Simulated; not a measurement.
A barrier at the coupled-cluster level

Start structure (InSiH4Cl, singlet), relaxed at PBE0-D4/def2-TZVP:

In1  (-0.492, -1.276, 0.185)
Si2  (0.605, 0.988, -0.294)
H3  (-0.178, -2.915, -0.213)
Cl4  (-2.428, -1.086, 1.509)
H5  (0.662, 1.214, -1.763)
H6  (1.997, 0.990, 0.233)
H7  (-0.165, 2.085, 0.344)
(Å)

The step: InSiH₄Cl ([SiH3][InH][Cl]) → InCl + SiH₄; bonds formed: Si2–H3; bonds broken: In1–Si2, In1–H3. Program: an electronic-structure code. Basis: def2-TZVPP and def2-QZVPP. Cores are frozen in the correlated methods. Filled d shells of the heavier atoms are correlated. Core potentials replace the inner electrons of the atoms past krypton. The def2 sets are not built for correlating such inner shells, so the correlated values are less sure here. Extrapolation: Hartree–Fock as exp(−7.88 √X), correlation as X^−2.97. Energies below are by CCSD(T) at an estimated basis limit (MP2 extrapolated from triple and quadruple zeta, plus CCSD(T) − MP2 in triple zeta).

What are the electronic barrier and the energy of the step, from the start structure to the end structure? (Judge from chemistry; the value comes from the calculation.)

The calculation gives: Barrier 216.1 kJ/mol; step energy -60.1 kJ/mol (downhill); reverse barrier, their difference, 276.2 kJ/mol. Barrier and step energy count from the start structure, the reverse barrier from the end structure.

The saddle point: One imaginary mode of 813i cm⁻¹.
```tsv
pair	start (Å)	saddle (Å)	end (Å)
Si2–H3	3.98	1.85	1.49
In1–Si2	2.56	2.53	4.02
In1–H3	1.72	2.05	3.68
```

Zero-point energy (harmonic, PBE0-D4): ZPE is 82.0 kJ/mol at the start and 78.5 kJ/mol at the saddle, so the barrier goes from 216.1 to 212.5 kJ/mol.

No T1 diagnostic of these runs exceeds 0.017. The start structure is not quite a true minimum (one mode of 31i cm⁻¹).

Losses and insertions of silylenes and their heavier kin drive the gas-phase chemistry of silicon and germanium vapour deposition.

Labels in which every atom is bracketed show which atoms are joined, not bond orders.

For scale, one of the runs: CCSD(T)/def2-TZVPP, 190 basis functions, launched by `dft run in.yaml --threads 4 --pin off --events-out ev --progress --plain --max-ram 9574MiB`. The run took 35 s on 4 CPU threads of an Arm Neoverse V2 (shared host), with 2.1 GiB of host memory at its peak.
